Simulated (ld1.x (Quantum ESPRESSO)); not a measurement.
**Cutoff test, Sr (Z = 38), RRKJ**

- Element: Sr (Z = 38)
- Generator: ld1.x (Quantum ESPRESSO) 7.5
- Type: norm-conserving RRKJ (Kleinman–Bylander form)
- Functional: PBE
- Relativity: scalar-relativistic
- Frozen core: [Ar] 3d10
- Valence charge: 10
- Reference configuration: 4s2 4p6 4d0 5s1.5 5p0 (charge +0.5)
- Partial waves: 4s (bound): rc 2.05 bohr; 4p (bound): rc 2.45 bohr; 4d (bound, empty): rc 1.95 bohr
- Local potential: all-electron potential smoothed inside 1.50 bohr (lloc = -1)
- Core correction: none
- rho0: 0.02

Occupied shells without a wave of their own: 5s. They enter only through the test configuration that unscreens the potential.

The pseudo-atom Hamiltonian at the reference potential is diagonalised in spherical Bessel functions j_l(qr) that vanish at 20 bohr, with q² up to the cutoff. All-electron valence levels (Ry): 4s -3.2269, 5s -0.4307, 4p -1.8971, 5p -0.2405, 4d -0.2860.

How do the lowest levels (Ry) of each channel move with the cutoff, and are there ghosts?

```csv
cutoff (Ry),s #1,s #2,p #1,p #2,d #1,d #2,f #1,f #2,Σ f·Δε (mRy)
8,-3.0296,-0.4314,-1.7901,-0.2282,-0.2300,-0.0342,0.0110,0.1086,1049.1
12,-3.0899,-0.4327,-1.8842,-0.2394,-0.2659,-0.0414,0.0109,0.1085,361.7
18,-3.1812,-0.4373,-1.8970,-0.2419,-0.2834,-0.0444,0.0109,0.1085,95.7
25,-3.2164,-0.4391,-1.8971,-0.2422,-0.2857,-0.0448,0.0109,0.1085,21.8
35,-3.2267,-0.4394,-1.8971,-0.2422,-0.2858,-0.0448,0.0109,0.1085,0.6
45,-3.2270,-0.4394,-1.8971,-0.2422,-0.2859,-0.0449,0.0109,0.1085,0.1
400,-3.2270,-0.4395,-1.8971,-0.2422,-0.2860,-0.0449,0.0109,0.1085,0.0
```

Result: no extra level below or beside the all-electron valence levels (s, p, d, f tested); 10 mRy is reached at 30 Ry and 1 mRy at 35 Ry.

Its largest configuration-test error is -306 meV.

Run time: the calculation behind this took 1.4 s of wall time on one thread (processor not recorded).
